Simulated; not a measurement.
Results of a calculation; reference values are marked as such.
The mendelevium anion Md- inside a hard spherical wall (all orbitals vanish at R), configuration held at [Rn] 5f14 7s2 and not refilled when levels cross. Code: a radial shooting solver on a logarithmic mesh with Libxc functionals. Model: scalar-relativistic Kohn-Sham, LDA (Slater exchange, Perdew-Wang correlation), spin-polarised, spherical densities, finite nucleus; Fermi nuclear charge, rms radius 5.89 fm (estimated from 0.836 A^(1/3) + 0.57 fm). Eigenvalues in eV for spin up, with the zero of energy where the potential of the charges vanishes at infinity; a dash marks a level that is unbound or too diffuse for the functional's potential to be trusted. A positive occupied level is held by the wall or, in an anion where self-interaction has pushed it up, behind a barrier. The pressure on the wall is -dE/dV.

R (bohr)  E (hartree)  kinetic (hartree)    e(6s)    e(6p)   e(7s)  e(7p, empty)  e(6d, empty)   e(5f)  pressure (GPa)
15        -35591.4389          43712.285  -53.125  -17.375   0.742             -             -   3.475          0.0107
10        -35591.4235          43712.337  -51.963  -16.252   1.516             -             -   4.631           0.198
7         -35591.3487          43712.632  -49.876  -14.227   3.533         7.579         7.977   6.694            2.81
3.5       -35589.5133          43719.926  -36.896   -2.176  28.320        46.660        26.327  20.325             483
3         -35587.4943          43728.130  -29.104    5.788  48.555        74.749        38.269  29.122            1600
2.5       -35582.1720          43748.822  -14.165   22.804  92.911        131.91        62.999  46.229            6460
2         -35565.6140          43808.930   20.440   66.205  202.67        264.38        123.60  82.908           34100
1.5       -35499.2848          44035.654   134.57   213.36  529.25        637.63        311.81  178.46          277000

Timing: 8 timed runs behind this took 0.29 to 2 s of wall time each (median 0.33 s), on one thread (processor not recorded).
